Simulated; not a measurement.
Values are calculated unless marked as measured or tabulated.
The neptunium ion Np+, 92 electrons, occupied as [Rn] 5f4 7s2 (not the ground configuration). Code: a radial shooting solver on a logarithmic mesh with Libxc functionals. Model: Dirac Kohn-Sham, PBE, spin-unpolarised, spherical densities, finite nucleus; open shells fill j = l - 1/2 first; Fermi nuclear charge, rms radius 5.7436 fm.

Normalised radial functions P(r) = r R(r) (large component), r in bohr:

r	5f5/2	7s1/2
0.0005377	0.0000	0.0167
0.000862	0.0000	0.0228
0.001393	0.0000	0.0305
0.002233	0.0000	0.0389
0.003609	0.0000	0.0462
0.005786	0.0000	0.0476
0.009276	0.0001	0.0353
0.01499	0.0006	0.0008
0.02403	0.0030	-0.0488
0.03853	0.0137	-0.0708
0.06227	0.0547	0.0000
0.09983	0.1686	0.0991
0.1613	0.3662	-0.0039
0.2587	0.4328	-0.1372
0.4147	0.0349	0.1170
0.6701	-0.6543	0.0951
1.074	-0.9040	-0.3015
1.722	-0.6252	0.0131
2.784	-0.2555	0.5762
4.463	-0.0619	0.4700
7.212	-0.0060	0.1068
11.56	-0.0001	0.0049

5f5/2: eigenvalue -11.910 eV, 1 radial node at r = 0.425 bohr, <r> = 1.37 bohr, 90 % of the charge inside 2.22 bohr. 7s1/2: eigenvalue -10.040 eV, 6 radial nodes at r = 0.0151, 0.0623, 0.160, 0.350, 0.743, 1.71 bohr, <r> = 3.64 bohr, 90 % of the charge inside 5.22 bohr.

Timing: the calculation behind this took 0.29 s on one thread (processor not recorded).
